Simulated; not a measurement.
Species: adamantane-like cage (HGe)3(benzylGe)O6 (charge 0, multiplicity 1).

Computed with PBE0-D3(BJ)/def2-SVP. No frequencies were computed at this level.

Input:
```yaml
crystal:
  periodic: [false, false, false]
  atoms:
    - { symbol: Ge, position_ang: [-1.111581, 0.545296, -0.316097] }
    - { symbol: Ge, position_ang: [-1.203655, -1.631191, -2.389489] }
    - { symbol: Ge, position_ang: [-3.592323, 0.080489, -1.955503] }
    - { symbol: Ge, position_ang: [-2.798368, -1.913203, 0.095645] }
    - { symbol: O, position_ang: [-0.265954, -0.412167, -1.566236] }
    - { symbol: O, position_ang: [-2.544765, 1.225092, -1.151608] }
    - { symbol: O, position_ang: [-1.786671, -0.681047, 0.803203] }
    - { symbol: O, position_ang: [-4.10135, -1.075907, -0.735329] }
    - { symbol: O, position_ang: [-1.840745, -2.699493, -1.149225] }
    - { symbol: O, position_ang: [-2.589648, -0.808234, -3.091534] }
    - { symbol: H, position_ang: [-0.422937, -2.36785, -3.411231] }
    - { symbol: H, position_ang: [-4.744967, 0.731808, -2.621937] }
    - { symbol: H, position_ang: [-3.313388, -2.878351, 1.096027] }
    - { symbol: C, position_ang: [0.081677, 1.854721, 0.585346] }
    - { symbol: C, position_ang: [1.375781, 1.196092, 0.934571] }
    - { symbol: C, position_ang: [1.458391, 0.367835, 2.04838] }
    - { symbol: C, position_ang: [2.652158, -0.248394, 2.376077] }
    - { symbol: C, position_ang: [3.775813, -0.047721, 1.591167] }
    - { symbol: C, position_ang: [3.697964, 0.766606, 0.474651] }
    - { symbol: C, position_ang: [2.503139, 1.382594, 0.145067] }
    - { symbol: H, position_ang: [-0.447525, 2.201056, 1.472259] }
    - { symbol: H, position_ang: [0.222648, 2.690221, -0.098103] }
    - { symbol: H, position_ang: [0.57413, 0.210027, 2.650688] }
    - { symbol: H, position_ang: [2.705889, -0.889907, 3.24289] }
    - { symbol: H, position_ang: [4.707306, -0.530773, 1.845435] }
    - { symbol: H, position_ang: [4.568703, 0.919114, -0.145384] }
    - { symbol: H, position_ang: [2.440178, 2.013287, -0.729831] }
basis:
  gaussian: { orbitals: def2-svp }
hamiltonian:
  xc: pbe0
  dispersion: d3bj
relax:
  max_steps: 150
```

Output:

```
[...]
relax step   6: F+E_penalty+E_count = -245693.35113246 eV  Δ(F+E_penalty+E_count) = -1.566e-3 eV  max|allowed force component| = 5.980e-2 eV/Å  Δτ_max = 0.0850 Å  (32 SCF iters, accepted)
these checks for a lower state are left out or cut short: starts, cluster_reference, orbital_swaps, neighbouring_geometries, increment
3905 factors; integrals over basis functions are off by at most 3.1e-4 eV
mean field -245692.36630430 eV, -9029.0279254157 hartree, gradient 1.3e-5 eV, S^2 0.000000; 0 other end points of the search recorded, 0 dependent functions left out
reference -245692.36635236 eV, -9029.0279271821 hartree; 114, 114 occupied and 246, 246 virtual orbitals, 3905 factors
relax step   7: F+E_penalty+E_count = -245693.35229252 eV  Δ(F+E_penalty+E_count) = -1.160e-3 eV  max|allowed force component| = 8.177e-2 eV/Å  Δτ_max = 0.1004 Å  (31 SCF iters, accepted)
these checks for a lower state are left out or cut short: starts, cluster_reference, orbital_swaps, neighbouring_geometries, increment
3905 factors; integrals over basis functions are off by at most 3.1e-4 eV
mean field evaluation 64: about -245692.3667 eV, gradient 2.6e-1 eV
mean field -245692.36689658 eV, -9029.0279471817 hartree, gradient 1.1e-5 eV, S^2 0.000000; 0 other end points of the search recorded, 0 dependent functions left out
reference -245692.36694462 eV, -9029.0279489472 hartree; 114, 114 occupied and 246, 246 virtual orbitals, 3905 factors
relax step   8: F+E_penalty+E_count = -245693.35319852 eV  Δ(F+E_penalty+E_count) = -9.060e-4 eV  max|allowed force component| = 5.950e-2 eV/Å  Δτ_max = 0.0208 Å  (33 SCF iters, accepted)
these checks for a lower state are left out or cut short: starts, cluster_reference, orbital_swaps, neighbouring_geometries, increment
3905 factors; integrals over basis functions are off by at most 3.2e-4 eV
mean field -245692.36743375 eV, -9029.0279669222 hartree, gradient 2.7e-5 eV, S^2 0.000000; 0 other end points of the search recorded, 0 dependent functions left out
reference -245692.36748171 eV, -9029.0279686850 hartree; 114, 114 occupied and 246, 246 virtual orbitals, 3905 factors
relax step   9: F+E_penalty+E_count = -245693.35446643 eV  Δ(F+E_penalty+E_count) = -1.268e-3 eV  max|allowed force component| = 2.294e-2 eV/Å  Δτ_max = 0.0671 Å  (30 SCF iters, accepted)
these checks for a lower state are left out or cut short: starts, cluster_reference, orbital_swaps, neighbouring_geometries, increment
3905 factors; integrals over basis functions are off by at most 3.3e-4 eV
mean field -245692.36747334 eV, -9029.0279683770 hartree, gradient 1.2e-5 eV, S^2 0.000000; 0 other end points of the search recorded, 0 dependent functions left out
reference -245692.36752126 eV, -9029.0279701381 hartree; 114, 114 occupied and 246, 246 virtual orbitals, 3905 factors
relax step  10: F+E_penalty+E_count = -245693.35478845 eV  Δ(F+E_penalty+E_count) = -3.220e-4 eV  max|allowed force component| = 4.188e-2 eV/Å  Δτ_max = 0.0617 Å  (32 SCF iters, accepted)
these checks for a lower state are left out or cut short: starts, cluster_reference, orbital_swaps, neighbouring_geometries, increment
3905 factors; integrals over basis functions are off by at most 3.3e-4 eV
mean field -245692.36768936 eV, -9029.0279763158 hartree, gradient 1.1e-5 eV, S^2 0.000000; 0 other end points of the search recorded, 0 dependent functions left out
reference -245692.36773728 eV, -9029.0279780766 hartree; 114, 114 occupied and 246, 246 virtual orbitals, 3905 factors
relax step  11: F+E_penalty+E_count = -245693.35505562 eV  Δ(F+E_penalty+E_count) = -2.672e-4 eV  max|allowed force component| = 1.952e-2 eV/Å  Δτ_max = 0.0365 Å  (32 SCF iters, accepted)
these checks for a lower state are left out or cut short: starts, cluster_reference, orbital_swaps, neighbouring_geometries, increment
3905 factors; integrals over basis functions are off by at most 3.4e-4 eV
mean field evaluation 96: about -245692.3677 eV, gradient 1.1e-5 eV
mean field -245692.36774506 eV, -9029.0279783627 hartree, gradient 1.1e-5 eV, S^2 0.000000; 0 other end points of the search recorded, 0 dependent functions left out
reference -245692.36779297 eV, -9029.0279801235 hartree; 114, 114 occupied and 246, 246 virtual orbitals, 3905 factors
relax step  12: F+E_penalty+E_count = -245693.35518394 eV  Δ(F+E_penalty+E_count) = -1.283e-4 eV  max|allowed force component| = 1.514e-2 eV/Å  Δτ_max = 0.0254 Å  (33 SCF iters, accepted)
these checks for a lower state are left out or cut short: starts, cluster_reference, orbital_swaps, neighbouring_geometries, increment
3905 factors; integrals over basis functions are off by at most 3.4e-4 eV
mean field -245692.36780088 eV, -9029.0279804142 hartree, gradient 2.7e-5 eV, S^2 0.000000; 0 other end points of the search recorded, 0 dependent functions left out
reference -245692.36784881 eV, -9029.0279821756 hartree; 114, 114 occupied and 246, 246 virtual orbitals, 3905 factors
relax step  13: F+E_penalty+E_count = -245693.35535740 eV  Δ(F+E_penalty+E_count) = -1.735e-4 eV  max|allowed force component| = 1.730e-2 eV/Å  Δτ_max = 0.0465 Å  (32 SCF iters, accepted)
these checks for a lower state are left out or cut short: starts, cluster_reference, orbital_swaps, neighbouring_geometries, increment
3905 factors; integrals over basis functions are off by at most 3.4e-4 eV
mean field -245692.36782061 eV, -9029.0279811390 hartree, gradient 2.7e-5 eV, S^2 0.000000; 0 other end points of the search recorded, 0 dependent functions left out
reference -245692.36786859 eV, -9029.0279829023 hartree; 114, 114 occupied and 246, 246 virtual orbitals, 3905 factors
relax step  14: F+E_penalty+E_count = -245693.35549715 eV  Δ(F+E_penalty+E_count) = -1.398e-4 eV  max|allowed force component| = 1.882e-2 eV/Å  Δτ_max = 0.0570 Å  (32 SCF iters, accepted)
these checks for a lower state are left out or cut short: starts, cluster_reference, orbital_swaps, neighbouring_geometries, increment
3905 factors; integrals over basis functions are off by at most 3.4e-4 eV
mean field -245692.36790367 eV, -9029.0279841915 hartree, gradient 1.1e-5 eV, S^2 0.000000; 0 other end points of the search recorded, 0 dependent functions left out
reference -245692.36795167 eV, -9029.0279859554 hartree; 114, 114 occupied and 246, 246 virtual orbitals, 3905 factors
relax step  15: F+E_penalty+E_count = -245693.35560096 eV  Δ(F+E_penalty+E_count) = -1.038e-4 eV  max|allowed force component| = 1.683e-2 eV/Å  Δτ_max = 0.0175 Å  (32 SCF iters, accepted)
these checks for a lower state are left out or cut short: starts, cluster_reference, orbital_swaps, neighbouring_geometries, increment
3905 factors; integrals over basis functions are off by at most 3.4e-4 eV
mean field -245692.36804042 eV, -9029.0279892171 hartree, gradient 1.2e-5 eV, S^2 0.000000; 0 other end points of the search recorded, 0 dependent functions left out
reference -245692.36808848 eV, -9029.0279909833 hartree; 114, 114 occupied and 246, 246 virtual orbitals, 3905 factors
relax step  16: F+E_penalty+E_count = -245693.35584759 eV  Δ(F+E_penalty+E_count) = -2.466e-4 eV  max|allowed force component| = 2.478e-2 eV/Å  Δτ_max = 0.0700 Å  (31 SCF iters, accepted)
these checks for a lower state are left out or cut short: starts, cluster_reference, orbital_swaps, neighbouring_geometries, increment
3905 factors; integrals over basis functions are off by at most 3.4e-4 eV
mean field evaluation 128: about -245692.3682 eV, gradient 1.3e-4 eV
mean field -245692.36815125 eV, -9029.0279932899 hartree, gradient 1.1e-5 eV, S^2 0.000000; 0 other end points of the search recorded, 0 dependent functions left out
reference -245692.36819932 eV, -9029.0279950565 hartree; 114, 114 occupied and 246, 246 virtual orbitals, 3905 factors
relax step  17: F+E_penalty+E_count = -245693.35592858 eV  Δ(F+E_penalty+E_count) = -8.099e-5 eV  max|allowed force component| = 2.527e-2 eV/Å  Δτ_max = 0.0165 Å  (33 SCF iters, accepted)
these checks for a lower state are left out or cut short: starts, cluster_reference, orbital_swaps, neighbouring_geometries, increment
3905 factors; integrals over basis functions are off by at most 3.4e-4 eV
mean field -245692.36821776 eV, -9029.0279957342 hartree, gradient 1.6e-5 eV, S^2 0.000000; 0 other end points of the search recorded, 0 dependent functions left out
reference -245692.36826583 eV, -9029.0279975006 hartree; 114, 114 occupied and 246, 246 virtual orbitals, 3905 factors
relax step  18: F+E_penalty+E_count = -245693.35601257 eV  Δ(F+E_penalty+E_count) = -8.399e-5 eV  max|allowed force component| = 1.357e-2 eV/Å  Δτ_max = 0.0059 Å  (25 SCF iters, accepted)
these checks for a lower state are left out or cut short: starts, cluster_reference, orbital_swaps, neighbouring_geometries, increment
3905 factors; integrals over basis functions are off by at most 3.4e-4 eV
mean field -245692.36821068 eV, -9029.0279954738 hartree, gradient 1.1e-5 eV, S^2 0.000000; 0 other end points of the search recorded, 0 dependent functions left out
reference -245692.36825874 eV, -9029.0279972403 hartree; 114, 114 occupied and 246, 246 virtual orbitals, 3905 factors
relax step  19: F+E_penalty+E_count = -245693.35607601 eV  Δ(F+E_penalty+E_count) = -6.344e-5 eV  max|allowed force component| = 5.871e-3 eV/Å  Δτ_max = 0.0182 Å  (33 SCF iters, accepted)
these checks for a lower state are left out or cut short: starts, cluster_reference, orbital_swaps, neighbouring_geometries, increment
3905 factors; integrals over basis functions are off by at most 3.4e-4 eV
mean field -245692.36817571 eV, -9029.0279941887 hartree, gradient 1.1e-5 eV, S^2 0.000000; 0 other end points of the search recorded, 0 dependent functions left out
reference -245692.36822378 eV, -9029.0279959554 hartree; 114, 114 occupied and 246, 246 virtual orbitals, 3905 factors
relax step  20: F+E_penalty+E_count = -245693.35609176 eV  Δ(F+E_penalty+E_count) = -1.575e-5 eV  max|allowed force component| = 3.271e-3 eV/Å  Δτ_max = 0.0157 Å  (34 SCF iters, accepted)
these checks for a lower state are left out or cut short: starts, cluster_reference, orbital_swaps, neighbouring_geometries, increment
3905 factors; integrals over basis functions are off by at most 3.4e-4 eV
mean field -245692.36814880 eV, -9029.0279931999 hartree, gradient 9.2e-6 eV, S^2 0.000000; 0 other end points of the search recorded, 0 dependent functions left out
reference -245692.36819688 eV, -9029.0279949668 hartree; 114, 114 occupied and 246, 246 virtual orbitals, 3905 factors
relax step  21: F+E_penalty+E_count = -245693.35609718 eV  Δ(F+E_penalty+E_count) = -5.420e-6 eV  max|allowed force component| = 2.630e-3 eV/Å  Δτ_max = 0.0114 Å  (27 SCF iters, accepted)
3905 factors; integrals over basis functions are off by at most 3.4e-4 eV
mean field evaluation 160: about -245665.1450 eV, gradient 1.2e2 eV
mean field -245692.36814880 eV, -9029.0279931999 hartree, gradient 9.2e-6 eV, S^2 0.000000; 1 other end points of the search recorded, 0 dependent functions left out
reference -245692.36819688 eV, -9029.0279949668 hartree; 114, 114 occupied and 246, 246 virtual orbitals, 3905 factors
Total energy: -245693.35614526 eV, -9029.0643014002 hartree
Atom 0 at    -1.063708     0.572017    -0.379424 Å, force     0.000938     0.001174     0.000243 eV/Å
Atom 1 at    -1.226041    -1.455482    -2.631254 Å, force     0.000520     0.000241     0.000416 eV/Å
Atom 2 at    -3.700847     0.074769    -1.795682 Å, force     0.000434     0.000430    -0.000280 eV/Å
Atom 3 at    -2.544361    -2.044736     0.030541 Å, force     0.000316     0.000440     0.000288 eV/Å
Atom 4 at    -0.289209    -0.205212    -1.786669 Å, force    -0.000458    -0.000792    -0.000906 eV/Å
Atom 5 at    -2.605805     1.226534    -0.998127 Å, force    -0.000970    -0.000185    -0.000446 eV/Å
Atom 6 at    -1.527629    -0.759239     0.714852 Å, force    -0.000667    -0.001388     0.000037 eV/Å
Atom 7 at    -3.987656    -1.223022    -0.611884 Å, force    -0.000001    -0.000184     0.000340 eV/Å
Atom 8 at    -1.667564    -2.655081    -1.392856 Å, force     0.000206     0.000110    -0.000241 eV/Å
Atom 9 at    -2.753209    -0.671368    -3.104562 Å, force    -0.000288     0.000236     0.000240 eV/Å
Atom 10 at    -0.487232    -2.065747    -3.808171 Å, force    -0.000121     0.000042    -0.000042 eV/Å
Atom 11 at    -4.984149     0.717813    -2.289076 Å, force    -0.000048     0.000015     0.000141 eV/Å
Atom 12 at    -2.883255    -3.136419     1.028947 Å, force     0.000179    -0.000058     0.000016 eV/Å
Atom 13 at     0.082062     1.862431     0.474622 Å, force     0.000643     0.000123    -0.000150 eV/Å
Atom 14 at     1.350091     1.200048     0.930655 Å, force     0.000551    -0.000580     0.000675 eV/Å
Atom 15 at     1.429265     0.605471     2.195529 Å, force    -0.000610     0.001700    -0.002313 eV/Å
Atom 16 at     2.594668    -0.036502     2.606430 Å, force     0.001772    -0.000917    -0.000857 eV/Å
Atom 17 at     3.697559    -0.100425     1.756210 Å, force    -0.001474     0.001058    -0.000424 eV/Å
Atom 18 at     3.624470     0.479089     0.490474 Å, force     0.000407    -0.000392     0.002630 eV/Å
Atom 19 at     2.458893     1.120987     0.079965 Å, force    -0.001261    -0.000443     0.000490 eV/Å
Atom 20 at    -0.486818     2.293508     1.311278 Å, force     0.000029    -0.000174    -0.000326 eV/Å
Atom 21 at     0.269648     2.661348    -0.257416 Å, force    -0.000108    -0.000207     0.000382 eV/Å
Atom 22 at     0.563185     0.641289     2.861583 Å, force     0.001141    -0.000292    -0.000160 eV/Å
Atom 23 at     2.640369    -0.491801     3.598649 Å, force    -0.000263     0.000642    -0.000737 eV/Å
Atom 24 at     4.612085    -0.603493     2.078697 Å, force    -0.000155    -0.000096     0.000024 eV/Å
Atom 25 at     4.481899     0.430436    -0.185032 Å, force    -0.000861    -0.000149     0.000062 eV/Å
Atom 26 at     2.403191     1.562788    -0.918381 Å, force     0.000151    -0.000354     0.000898 eV/Å
Dipole moment:     0.152924     0.110467     0.099038 e Å
```

Cost: very roughly 60 core-minutes.
